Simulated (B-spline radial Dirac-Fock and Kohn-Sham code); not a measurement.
X-ray scattering factor of Es⁸⁹⁺

System: einsteinium as Es⁸⁹⁺ in the configuration [He] 2s2 2p6.

The run's input, task.json:

```json
{"items": [{
  "Z": 99,
  "q": 89,
  "cfg": [[1, 0, 2], [2, 0, 2], [2, 1, 6]],
  "A": 252,
  "rrms": 5.8505,
  "do": ["scatter"],
  "s": [0.0, 0.05, 0.1, 0.15, 0.2, 0.25, 0.3, 0.35, 0.4, 0.45, 0.5, 0.6, 0.7, 0.8, 0.9, 1.0, 1.1, 1.2, 1.4, 1.6, 1.8, 2.0, 2.5, 3.0, 3.5, 4.0, 5.0, 6.0],
  "pz": [0, 0.1, 0.15, 0.21, 0.31, 0.44, 0.64, 0.93, 1.4, 2.0, 2.8, 4.1, 6.0, 8.7, 13.0, 18.0, 27.0, 38.0, 56.0, 81.0, 120.0],
  "hv_scatter": [1000, 2000, 5000, 8047.8, 17479.3, 50000, 100000, 500000]
}]}
```

Launch: `python xray_run.py task.json out`

Level of theory: relativistic Hartree-Fock (Dirac-Fock) wave functions, averaged over the configuration; a radial finite-basis atomic code. f₀ is the Fourier transform of the spherical electron density, S the Waller-Hartree incoherent function, and s = sin θ/λ. The electron scattering factor follows from the Mott-Bethe formula f_e = 0.023934 Å⁻¹·(Z − f₀)/s².

```
s (Å⁻¹)      f₀      S  f_e (Å)
      0  10.000  0.000        –
   0.05  10.000  0.001  852.054
    0.1   9.998  0.002  213.017
   0.15   9.996  0.005   94.676
    0.2   9.993  0.008   53.257
   0.25   9.990  0.013   34.086
    0.3   9.985  0.018   23.672
   0.35   9.979  0.025   17.393
    0.4   9.973  0.032   13.317
   0.45   9.966  0.041   10.523
    0.5   9.958  0.050    8.525
    0.6   9.940  0.072    5.921
    0.7   9.918  0.098    4.351
    0.8   9.893  0.128    3.332
    0.9   9.865  0.161    2.634
      1   9.834  0.198    2.134
    1.1   9.800  0.239    1.764
    1.2   9.762  0.284    1.483
    1.4   9.678  0.383    1.091
    1.6   9.583  0.495    0.836
    1.8   9.476  0.619    0.661
      2   9.359  0.755    0.536
    2.5   9.024  1.138    0.345
      3   8.638  1.570    0.240
    3.5   8.213  2.036    0.177
      4   7.759  2.520    0.136
      5   6.813  3.493    0.088
      6   5.880  4.410    0.062
```

f₀ starts at the number of electrons, 10. The sum of ⟨r²⟩ over the electrons is 0.02280 bohr². For an ion f_e diverges as s goes to zero, because of the net charge.

Values without a named source are computed, but for edge energies of neutral atoms, which are taken from tables.
